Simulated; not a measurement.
Numerical settings for neutral roentgenium, [Rn] 5f14 6d10 7s1. Calculated with a radial shooting solver on a logarithmic mesh with Libxc functionals: Dirac Kohn-Sham, PBE, spin-unpolarised, spherical densities, point nucleus. The defaults (mesh step 0.008 in ln r, mesh end at 40 bohr or more with all orbitals vanishing there, Anderson mixing 0.5 over 9 steps, residual threshold near 1e-9 with the energy settled to 1e-9 hartree or 1e-11 of itself, here a cap of 51 iterations) give E = -46346.539 hartree and 6d5/2 at -5.417 eV in 15 iterations. Run on one thread of a shared host, so times are rough (Arm Neoverse N1): 0.31 s of CPU time, 0.31 s wall, 15 iterations on 2728 mesh points. One setting is changed at a time: mesh step in ln r 0.005; mesh step in ln r 0.2; mesh step in ln r 0.08; mesh end (bohr) 1; mesh end (bohr) 8; residual threshold 0.1; residual threshold 1e-13; mixing 1; linear mixing, mixing 0.2; linear mixing, mixing 1; mixing history 2; iteration cap 8. Which runs fail to converge, and which converge to a wrong energy?

Answer. Not converged within the cap: mesh step in ln r 0.2; mesh step in ln r 0.08; linear mixing, mixing 0.2; linear mixing, mixing 1; iteration cap 8. Settled on a wrong energy, with an occupied level pushed above zero by the early mesh end: mesh end (bohr) 1 (+508 hartree). Apart from these: settings that end as converged yet miss the energy by more than 1 mhartree: mesh end (bohr) 8 (+0.00104 hartree).
